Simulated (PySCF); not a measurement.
C₅H₄F₂O, SMILES F[C@@H]1C(=COC1=C)F.

The structure is a stationary point at PBE-D3(BJ)/def2-SVP. The structure was generated by enumeration; whether it is a known compound was not checked. One conformer was computed; it need not be the lowest.

Vertical ionisation energy (IE) and electron affinity (EA) in eV. Rows of orbital energies are one-electron estimates. Where ΔSCF, EOM or ADC give a negative EA the extra electron is unbound and the value depends on the basis.

```
level                                          IE     EA
-------------------------------------------  ----  -----
−ε(HOMO), −ε(LUMO), ωB97X/def2-TZVP (PySCF)  9.11  -0.99
−ε(HOMO), −ε(LUMO), PBE/def2-TZVP (PySCF)     ___    ___
```

Complete the blanks. (An estimate is asked for; the answer gives what the named calculation found.)


- −ε(HOMO), −ε(LUMO), PBE/def2-TZVP (PySCF), IE: 5.61
- −ε(HOMO), −ε(LUMO), PBE/def2-TZVP (PySCF), EA: 2.13
